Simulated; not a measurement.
System: Hg₂, net charge 0, singlet state. SMILES: [Hg].[Hg]
Structure (B3LYP-D3(BJ)/def2-TZVP minimum search):
```
Hg
Hg 1 3.7467
```
Charge 0, spin multiplicity 1.

Parts of the frozen-core correlation energy in def2-QZVPP (hartree). Frozen orbitals: 8; correlated occupied orbitals by spin: 12 and 12; virtual: 156 and 156. No spin-orbit coupling. Past Kr the def2 sets carry scalar-relativistic core potentials.

| term | value |
|---|---|
| reference (HF) | -305.10651 |
| MP2 opposite-spin | (withheld) |
| MP2 same-spin | (withheld) |
| CCSD correlation | (withheld) |
| (T) | -0.03837 |
| T1 diagnostic | 0.016 |
| largest doubles amplitude | 0.033 |

Problem. Some entries are withheld; supply them.

Solution. 
- MP2 opposite-spin, value: -0.60883
- MP2 same-spin, value: -0.31887
- CCSD correlation, value: -0.83990
